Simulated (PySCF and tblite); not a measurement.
# C7H6F2, numbered as in [F:1][CH:2]([F:3])[c:4]1[cH:5][cH:6][cH:7][cH:8][cH:9]1: conformational analysis

Conformers came from 90 starts (ETKDG and KDG, MMFF94s, GFN2-xTB); geometries are PBE0-D3(BJ)/def2-SVP. Energies: B3LYP-D3(BJ)/def2-SVPD (IEF-PCM, chloroform), with GFN2-xTB thermal terms (modes under about 100 cm⁻¹ blended into free rotors). Symmetry numbers and mirror images are counted. Conformers within 3 kcal/mol (GFN2-xTB free energy) were kept, 8 at most. GIAO shieldings: PBE0/pcSseg-1 (IEF-PCM, chloroform). Couplings: B3LYP/pcSseg-1 with pcJ-1 on H, F (gas phase; spin-dipole term only for pairs with B, N, F, Si or P). Couplings are for ¹⁹F, ¹H. Shifts are against TMS (¹H), TMS (¹³C), CFCl3 (¹⁹F) at the same level. Run with PySCF (density fitting) and tblite.

Torsions listed: F1–C2–C4–C5.

```
conformer  shape  symmetry  E(GFN2) kcal/mol  E(DFT) kcal/mol  G(298.15 K) kcal/mol  weight %  dipole D
        1   -61°        Cs              0.00             0.00                  0.00      74.9      2.91
        2    30°        Cs              0.35             0.83                  0.65      25.1      2.78
```

Weights (%) against temperature:

| T (K) | 1 | 2 | S(mix) cal/mol/K |
| --- | --- | --- | --- |
| 200 | 85.6 | 14.4 | 0.82 |
| 250 | 79.7 | 20.3 | 1.00 |
| 298.15 | 74.9 | 25.1 | 1.12 |
| 350 | 70.8 | 29.2 | 1.20 |
| 400 | 67.5 | 32.5 | 1.25 |

Averaged shifts at 298.15 K. ¹H: 7.85 (H5/H9, 2H), 7.80 (H7, 1H), 7.79 (H6/H8, 2H), 6.64 (H2, 1H) ppm. ¹³C: 141.8 (C4), 138.0 (C7), 135.5 (C6/C8), 133.1 (C5/C9), 119.6 (C2) ppm. ¹⁹F: -122.1 (F1/F3) ppm.

Averaged couplings (Hz): ²J(F1,H2) 63.7, ⁴J(F1,H5) -0.9, ⁵J(F1,H6) 0.9, ⁶J(F1,H7) -1.3, ³J(H5,H6) 8.7, ⁴J(H5,H7) 0.8, ⁴J(H5,H9) 1.4, ³J(H6,H7) 8.3, ⁴J(H6,H8) 0.8. Computed couplings to fluorine can be off by tens of per cent at such levels.

Coordinates of conformer 1 (Å):

```xyz
15

F     2.758   -0.418    0.957
C     2.185    0.188   -0.109
F     2.657   -0.440   -1.212
C     0.692    0.080   -0.038
C     0.091   -1.183   -0.038
C    -1.293   -1.292    0.031
C    -2.084   -0.143    0.101
C    -1.488    1.115    0.103
C    -0.099    1.225    0.033
H     2.527    1.237   -0.134
H     0.716   -2.077   -0.094
H    -1.762   -2.279    0.030
H    -3.172   -0.233    0.154
H    -2.104    2.015    0.157
H     0.372    2.212    0.034
```

Unscaled ¹⁹F shifts at such levels can be off by tens of ppm; differences between conformers or isomers are more reliable. Shifts are unscaled: against experiment ¹³C can be off by 15 ppm or more and ¹H by 0.8 ppm.

Search and properties took 3.2 min on 1 thread of Arm Neoverse V2, on a host shared with other jobs (rough), launched as `OMP_NUM_THREADS=1 python ens_run.py task.json out`.
